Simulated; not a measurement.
Program: an electronic-structure code.

Input:

```yaml
crystal:
  periodic: [false, false, false]
  atoms:
    - { symbol: B, position_ang: [0.032461, -2.0e-06, 0.018734] }
    - { symbol: Cl, position_ang: [0.009744, 1.0e-06, 1.771795] }
    - { symbol: Cl, position_ang: [1.539304, 1.0e-06, -0.877458] }
    - { symbol: F, position_ang: [0.182461, 0.099998, 0.018734] }
basis:
  gaussian: { orbitals: def2-SVP }
hamiltonian:
  xc: pbe
  dispersion: d4
md:
  timestep: 2.0
  n_steps: 25
  ensemble: nve
  temperature: 300.0
  initial_velocities: maxwell_boltzmann
  seed: 235526
```

Command:

```bash
$ dft run input.yaml --threads 1 --pin off --max-ram 2048MiB --backend cpu --events-out ev --progress --plain --runs-dir out
```

**Question.** What happens when this is run, and what is wrong with the input?

**Answer.** The last atom was typed 0.18 Å from the first. The program accepted the input, but its numbers aren't properties of this system. The run was cut off at its time limit.

```
md step     0: t =     0.00 fs  T =   300.0 K  F+E_penalty+E_count = -26956.89786014 eV  E_kin = 0.077556 eV  conserved = -26956.82030415 eV  (51 SCF iters)
Error: SIGTERM received: run cancelled behind 307 evaluations of the mean field
```

Time and hardware: the PBE-D4/def2-SVP dynamics run behind this (4 atoms in its input) was stopped at its time limit after 90 s of wall time on one thread of Arm Neoverse V2, with a peak memory of 0.11 GiB. The host was shared, so the time is rough. The program was a development build.
